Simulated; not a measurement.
Neutral seaborgium inside a hard spherical wall (all orbitals vanish at R), configuration held at [Rn] 5f14 6d4 7s2 and not refilled when levels cross. Method: scalar-relativistic Kohn-Sham, PBE, spin-unpolarised, spherical densities, point nucleus; computed with a radial shooting solver on a logarithmic mesh with Libxc functionals. Eigenvalues in eV, with the zero of energy where the potential of the charges vanishes at infinity; a dash marks a level that is unbound or too diffuse for the functional's potential to be trusted. A positive occupied level is held by the wall or, in an anion where self-interaction has pushed it up, behind a barrier. The pressure on the wall is -dE/dV.

| R (bohr) | E (hartree) | kinetic (hartree) | e(6p) | e(5f) | e(7s) | e(6d) | e(7p, empty) | e(7d, empty) | pressure (GPa) |
|---|---|---|---|---|---|---|---|---|---|
| free | -40534.2339 | 51909.288 | -40.272 | -29.649 | -6.902 | -3.655 | -1.169 | - | 0 |
| 20 | -40534.2339 | 51909.288 | -40.272 | -29.649 | -6.902 | -3.655 | -1.169 | - | < 0.0001 |
| 15 | -40534.2339 | 51909.288 | -40.272 | -29.649 | -6.902 | -3.654 | -1.161 | 1.299 | < 0.0001 |
| 12 | -40534.2339 | 51909.288 | -40.267 | -29.644 | -6.898 | -3.650 | -1.119 | 1.974 | 0.000726 |
| 6 | -40534.1835 | 51909.636 | -38.778 | -28.093 | -5.666 | -2.337 | 1.836 | 11.561 | 4.08 |
| 3 | -40531.1538 | 51922.975 | -21.511 | -8.757 | 24.378 | 18.309 | 50.526 | 88.281 | 1360 |
| 2.5 | -40526.5340 | 51942.317 | -7.745 | 6.139 | 58.546 | 37.710 | 98.633 | 150.69 | 5720 |
| 2 | -40511.2885 | 52002.624 | 27.382 | 38.927 | 149.04 | 86.935 | 214.65 | 290.14 | 32200 |

Cost: 8 timed runs behind this took 0.22 to 0.28 s of wall time each (median 0.23 s), on one thread (processor not recorded).
